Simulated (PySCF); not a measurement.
# Diatomic anions of B with the halogens

PBE with double-zeta basis sets in PySCF, for the lowest determinant that a PBE0 search found; no spin–orbit coupling. De refers to high-spin ground-configuration atoms (the charge goes to the atom of lower measured ionisation energy or higher electron affinity, which is not always the lowest computed limit). A positive dipole points towards B; it is taken about the centre of mass and depends on that origin.

| M | basis | charged atom | state (unpaired electrons) | Re (Å) | ωe (cm⁻¹) | De (eV) | μ (D) |
| --- | --- | --- | --- | --- | --- | --- | --- |
| Cl | aug-cc-pVDZ/aug-cc-pV(D+d)Z | Cl− | doublet (π ↑) | 1.891 | 520 | 1.96 | -6.09 |
| I | aug-cc-pVDZ/aug-cc-pVDZ-PP | I− | doublet (π ↑) | 2.380 | 343 | 1.38 | -6.22 |
| At | aug-cc-pVDZ/aug-cc-pVDZ-PP | At− | doublet (π ↑) | 2.492 | 323 | n/a | -6.34 |

(1) The row for M = Br is missing. Estimate Re, ωe and De as the mean of the rows for Cl and I, and compare with the calculation.

Spin–orbit coupling is left out, which matters for elements this heavy, above all for dissociation energies. For an ion De counts to the pair picked by the measured ionisation energies or electron affinities, which need not be the lowest pair at this level. The highest Kohn–Sham level is positive in some of these anions. Much of that is self-interaction error, but it also means that the finite basis helps to hold the extra electron. States were picked by a PBE0 search and need not be the measured ground states.

Answers

(1) The means are 2.135 Å, 432 cm⁻¹ and 1.67 eV. PBE in aug-cc-pVDZ/aug-cc-pVDZ-PP gives BBr⁻ as a doublet (π ↑) with Re = 2.110 Å, ωe = 410 cm⁻¹, De = 1.66 eV, so the estimate is off by +2.6 pm, +5 % and +0.01 eV.
